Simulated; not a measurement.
Cost against result

Saddle point of C2H7BFN, closed shell (C₂H₇BFN ([CH3][CH2][B]([NH2])[F]) → BNHF ([NH][B][F]) + C₂H₆ (CC); bonds formed: C2–H5; bonds broken: B1–C2, N4–H5), PBE0-D4/def2-TZVP structure:

```
12
angstrom
B -0.4388 1.2090 0.0201
C 0.4478 -0.3088 0.4943
C -0.2427 -1.5073 -0.1325
N 0.4069 2.0256 -0.6061
H 0.8182 0.6690 -0.2633
F -1.7096 1.0706 0.3923
H 1.5410 -0.4449 0.4889
H 0.2211 -0.1681 1.5546
H 0.0024 -1.5861 -1.1938
H 0.0651 -2.4364 0.3513
H -1.3265 -1.4272 -0.0445
H 0.2149 2.9046 -1.0612
```

Barriers are electronic and count from the start structure reached by relaxing down the imaginary mode.

Computed with an electronic-structure code (basis: as named in each row); correlated methods freeze the cores. B3LYP uses VWN-RPA correlation. Extrapolation: Hartree–Fock as exp(−7.88 √X), correlation as X^−2.97.

Times are rough, for one single point on 4 threads of a shared host (Arm Neoverse V2).

The estimate by CCSD(T) at an estimated basis limit (MP2 extrapolated from triple and quadruple zeta, plus CCSD(T) − MP2 in triple zeta) is 3.646 eV.

| method | basis | time (s) | barrier (eV) | method less estimate |
| --- | --- | --- | --- | --- |
| HF | STO-3G | under 1 | 6.453 | 2.807 |
| PBE-D4 | STO-3G | under 1 | 4.509 | 0.864 |
| SPW92 | def2-SVP | under 1 | 3.085 | -0.561 |
| B3LYP-D4 | 6-31G | under 1 | 4.037 | 0.392 |
| PBE-D4 | def2-SVP | under 1 | 3.236 | -0.409 |
| PBE0-D4 | def2-SVP | under 1 | 3.519 | -0.126 |
| SPW92 | def2-TZVPP | 1 | 3.113 | -0.533 |
| PBE-D4 | def2-TZVPP | 2 | 3.260 | -0.385 |
| BLYP-D4 | def2-TZVPP | 2 | 3.410 | -0.236 |
| B3LYP-D4 | def2-TZVPP | 2 | 3.608 | -0.037 |
| BHLYP-D4 | def2-TZVPP | 2 | 3.910 | 0.265 |
| PBE0-D4 | def2-TZVPP | 2 | 3.519 | -0.127 |
| CAM-B3LYP-D4 | def2-TZVPP | 2 | 3.698 | 0.052 |
| r2SCAN-D4 | def2-TZVPP | 3 | 3.453 | -0.192 |
| wB97M-V | def2-SVP | 4 | 3.608 | -0.038 |
| r2SCAN0-D4 | def2-TZVPP | 4 | 3.624 | -0.022 |
| B2PLYP | def2-TZVPP | 5 | 3.631 | -0.015 |
| PBE-QIDH | def2-TZVPP | 5 | 3.658 | 0.012 |
| RPA on PBE | def2-TZVPP | 5 | 3.637 | -0.008 |
| CCSD(T) | def2-SVP | 6 | 3.741 | 0.095 |
| wB97X-V | def2-TZVPP | 6 | 3.688 | 0.043 |
| wB97M-V | def2-TZVPP | 7 | 3.615 | -0.031 |
| B97M-V | def2-TZVPP | 8 | 3.602 | -0.044 |
| MP2 | def2-QZVPP | 22 | 3.555 | -0.091 |
| CCSD(T) | def2-TZVPP | 160 | 3.666 | 0.020 |

All methods are single points on the PBE0-D4 structures.

No T1 diagnostic of these runs exceeds 0.013.

Labels in which every atom is bracketed show which atoms are joined, not bond orders.
